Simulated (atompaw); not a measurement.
PBE PAW (atompaw) dataset for tin, scalar-relativistic all-electron reference.

tin (Sn), PAW, made with atompaw 4.2.0.5 (PBE, scalar-relativistic). Core [Kr], reference 4d10 5s2 5p0 (charge +2). Waves: 5s (bound): rc 1.95 bohr; 5s channel at -1.05 Ry: rc 1.95 bohr; 5p (bound, empty): rc 1.80 bohr; 5p channel at -0.55 Ry: rc 1.80 bohr; 4d (bound): rc 1.95 bohr; 4d channel at -2.8 Ry: rc 1.25 bohr. Local part: troulliermartins scheme with l = 3 at 1 Ry, radius 1.60 bohr. Core correction: smooth core density matched at 1.10 bohr. Augmentation charge: sinc compensation charge, radius 1.65 bohr; PAW radius 1.95 bohr; waves and projectors: custom rrkj gramschmidtortho.

All-electron outer shells of the reference configuration (PBE, scalar-relativistic, ld1.x):

| shell | level (eV) | outermost node (bohr) | outermost maximum (bohr) |
| --- | --- | --- | --- |
| 4p | -107.15 | 0.41 | 0.79 |
| 4d | -43.21 | 0.39 | 0.88 |
| 5s | -26.09 | 0.98 | 1.94 |
| 5p | -17.79 | 1.08 | 2.31 |

(1) Does this generation succeed?

## Answers

(1) No. atompaw 4.2.0.5 stopped with "atompaw: The overlap operator has at least one negative eigenvalue!": the overlap operator built from these waves and projectors is not positive definite.

Timing: the atompaw run behind this lasted 1.1 s of wall time on one thread (processor not recorded).
